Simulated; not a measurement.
Computed with an electronic-structure code on PBE0-D4/def2-TZVP structures; ΔE is electronic, products minus reactants. CBS: MP2 limit from def2 TZ/QZ plus the TZ coupled-cluster correction, frozen cores. This one scheme is used for every species. DFT in def2-TZVPP. For Ge outer-core shells are correlated without core-valence functions, which leaves a few kJ/mol of doubt a bond. Scalar relativity is left out up to krypton. One conformer a species, not always the lowest.

Consider the ligand exchange at a Ge–O bond: `FC(F)[O][GeH3]` + `N=C=O` → `O=C=[N][GeH3]` + `OC(F)F`.

(1) Is it downhill or uphill in electronic energy at CCSD(T)/CBS, and by how much? (Estimate.)

(2) What do these levels give: r2SCAN0-D4, CAM-B3LYP-D4, revPBE, r2SCAN0, MP2/def2-TZVPP, MP2/def2-QZVPP? (An estimate is asked.)

Largest T1 diagnostic among the species: 0.018.

## Answers

(1) The program gave: Downhill: ΔE = -13.9 kJ/mol.

(2) The program gave: r2SCAN0-D4 -14.0, CAM-B3LYP-D4 -11.2, revPBE -12.3, r2SCAN0 -14.4, MP2/def2-TZVPP -17.1, MP2/def2-QZVPP -16.6 kJ/mol.

From r2SCAN to r2SCAN0 (25 % exact exchange), in def2-TZVPP and without D4, ΔE moves by −5.7 kJ/mol. Leaving LDA and LC-ωPBE aside and taking each functional with its dispersion term where it has one, the values, not all of them listed here, spread over 13.8 kJ/mol, from PBE-QIDH to BLYP-D4.

Wall times of runs on species here (4 to 9 atoms): BLYP-D4/def2-TZVPP single point (4 runs), 0.95 to 1.8 s each; PBE0-D4/def2-TZVP vibrational analysis (4 runs), 16 s to 1.9 min each. They ran on 2 to 4 threads of AMD EPYC 7R13 or Arm Neoverse V2 (where recorded). Some hosts were shared, and the program was a development build.
